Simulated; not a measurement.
Geometry (Å), basis STO-3G:
```xyz
12

C     -2.13236    -0.25667    -0.00892
C     -0.83357     0.29214    -0.62309
C      0.31793    -0.61455    -0.41173
C      1.49493    -0.23698     0.29671
O      1.66787     0.87726     0.79520
H     -2.38375    -1.23606    -0.42056
H     -2.96303     0.41978    -0.21395
H     -2.03549    -0.35860     1.07258
H     -0.59782     1.27180    -0.20785
H     -0.98679     0.42038    -1.70217
H      0.26380    -1.62895    -0.79556
H      2.27854    -1.01001     0.38806
```

Output of a run of the program:

```
Functional definition: PBE0
integrals: 0.01 GiB planned
452 factors; integrals over basis functions are off by at most 4.8e-5 eV
mean field: 0.17 GiB planned
mean field evaluation 1: about -6218.8177 eV, gradient 1.8e1 eV
mean field evaluation 2: about -6198.3868 eV, gradient 6.0e1 eV
mean field evaluation 4: about -6220.9557 eV, gradient 2.1e0 eV
mean field evaluation 8: about -6220.9637 eV, gradient 1.2e-1 eV
mean field evaluation 16: about -6220.9641 eV, gradient 3.7e-4 eV
mean field -6220.96407358 eV, -228.6162129833 hartree, gradient 2.7e-5 eV, S^2 0.790273; 2 other end points of the search recorded, 0 dependent functions left out
reference -6220.96409078 eV, -228.6162136152 hartree; 20, 19 occupied and 12, 13 virtual orbitals, 452 factors
Total energy: -6220.96409078 eV, -228.6162136152 hartree
```

Write an input that produces this run.

This is not unique; one that fits is 
Input:
```yaml
crystal:
  periodic: [false, false, false]
  atoms:
    - {symbol: C, position_ang: [-2.13236474, -0.25667247, -0.00891514]}
    - {symbol: C, position_ang: [-0.83356875, 0.29214143, -0.62309353]}
    - {symbol: C, position_ang: [0.31792824, -0.61455132, -0.41173196]}
    - {symbol: C, position_ang: [1.49492973, -0.23698482, 0.29670940]}
    - {symbol: O, position_ang: [1.66787308, 0.87725794, 0.79520478]}
    - {symbol: H, position_ang: [-2.38374680, -1.23606486, -0.42056042]}
    - {symbol: H, position_ang: [-2.96302737, 0.41978097, -0.21395281]}
    - {symbol: H, position_ang: [-2.03549154, -0.35860062, 1.07258435]}
    - {symbol: H, position_ang: [-0.59781764, 1.27180156, -0.20784651]}
    - {symbol: H, position_ang: [-0.98679355, 0.42038380, -1.70217082]}
    - {symbol: H, position_ang: [0.26380164, -1.62895104, -0.79556166]}
    - {symbol: H, position_ang: [2.27854392, -1.01001012, 0.38805686]}
basis:
  gaussian:
    orbitals: STO-3G
hamiltonian:
  xc: {name: PBE0}
magnetization: {spin_polarized: true, initial_magnetization: 1}
```
